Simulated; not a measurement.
The thulium ion Tm28+, configuration [Kr] 4d4.75 5p0.25 (fractional occupations, a model configuration).

Calculated with a radial shooting solver on a logarithmic mesh with Libxc functionals: scalar-relativistic Kohn-Sham, PBE, spin-polarised, spherical densities, point nucleus; open shells are filled with parallel spins first (spin-orbit coupling, left out, can overturn this in heavy ions).

Energy parts (hartree):
part                       energy
total                 -13182.2337
kinetic                14366.0702
electron-nucleus      -30830.5219
Hartree                 3528.6348
exchange-correlation    -246.4168

Orbitals (lengths in bohr, moments of r in powers of bohr; r(90%) holds 90 % of the orbital's charge):
orbital,occ.,eigenvalue (hartree),<r^4>,<1/r>,<r^2>,r(90%)
1s up,1,-2215.524,8.074e-07,79.11,0.0005484,0.0363
1s down,1,-2215.519,8.074e-07,79.11,0.0005484,0.0363
2s up,1,-404.4663,0.0001247,18.43,0.008513,0.131
2s down,1,-404.3049,0.0001247,18.43,0.008511,0.131
2p up,3,-361.3767,0.00009537,16.96,0.006945,0.123
2p down,3,-361.2465,0.00009532,16.97,0.006943,0.123
3s up,1,-118.8456,0.004558,6.845,0.05514,0.322
3s down,1,-118.7660,0.004540,6.847,0.05506,0.321
3p up,3,-105.7976,0.004785,6.388,0.05539,0.327
3p down,3,-105.7082,0.004762,6.390,0.05529,0.326
3d up,5,-89.88807,0.003675,6.052,0.04586,0.307
3d down,5,-89.75285,0.003660,6.052,0.04581,0.307
4s up,1,-49.07822,0.07941,3.148,0.2384,0.653
4s down,1,-48.65208,0.07976,3.146,0.2388,0.654
4p up,3,-44.38095,0.09305,2.948,0.2563,0.681
4p down,3,-43.96002,0.09369,2.944,0.2569,0.682
4d up,4.75,-38.32754,0.1039,2.742,0.2658,0.703
4d down,0,-37.91040,0.1050,2.739,0.2668,0.705
4f up,0,-31.91323,0.09433,2.498,0.2439,0.692
4f down,0,-31.55254,0.09477,2.504,0.2438,0.693
5s up,0,-26.30756,0.7680,1.734,0.7572,1.14
5s down,0,-26.09465,0.7736,1.729,0.7602,1.14
5p up,0.25,-24.29857,0.9190,1.637,0.8260,1.20
5p down,0,-24.09165,0.9248,1.634,0.8287,1.20
5d up,0,-21.65340,1.120,1.532,0.9047,1.26
5d down,0,-21.45038,1.128,1.532,0.9074,1.26
6p up,0,-15.46270,5.356,1.061,2.015,1.85

The highest occupied level is 5p up at -661.20 eV. The configuration is held as typed, so some empty levels lie below it. Summed over all electrons, <r^2> = 4.446 bohr^2, which gives a Langevin (diamagnetic) susceptibility term of -3.52 x 10^-6 cm^3/mol. Spin moment in Bohr magnetons: 5.

Cost: the run behind this took 0.23 s of wall time on one thread (processor not recorded).
